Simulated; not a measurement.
Reactions of CH₂GaN, SMILES `N#[C][GaH2]`.

Program: an electronic-structure code. Geometries: PBE0-D4/def2-TZVP. ΔE: electronic, gas phase. CBS: MP2 limit from def2 TZ/QZ plus the TZ coupled-cluster correction, frozen cores. This one scheme is used for every species. DFT in def2-TZVPP. Elements past krypton have def2 core potentials. For Ga, Ge, Sn outer-core shells are correlated without core-valence functions, which leaves a few kJ/mol of doubt a bond. Scalar relativity is left out up to krypton. Each species was taken in one conformer, which may not be the lowest.

| reaction | CCSD(T)/CBS(def2) (kcal/mol) |
| --- | --- |
| `N#[C][GaH2]` + `C[S][SnH3]` → `C[S][GaH2]` + `N#[C][SnH3]` | -4.9 |
| `N#[C][GaH2]` + H₂S → `[SH][GaH2]` + `C#N` | ? |
| `N#[C][GaH2]` + `O[SiH]([SiH3])O[SiH3]` → `O[SiH]([SiH3])[GaH2]` + `N#CO[SiH3]` | 60.3 |
| `N#[C][GaH2]` + `[OH][GeH]([Cl])[CH2]Cl` → `N#[C][GaH][Cl]` + `[CH3][GeH]([OH])[Cl]` | -48.2 |

(1) Fill in the missing values. (Best estimate.)

Largest T1 diagnostic: 0.014, for `N#[C][SnH3]`.

Answers

(1) The program gave: `N#[C][GaH2]` + H₂S → `[SH][GaH2]` + `C#N`: -12.5 kcal/mol.

Wall times of runs on species here: PBE0-D4/def2-TZVP vibrational analysis (11 runs), 2.9 s to 2.9 min each. They ran on 2 to 4 threads of Arm Neoverse V1 or Arm Neoverse V2 (where recorded), plus one NVIDIA H100 GPU for one of the runs. Some shared hosts and GPUs; development build.
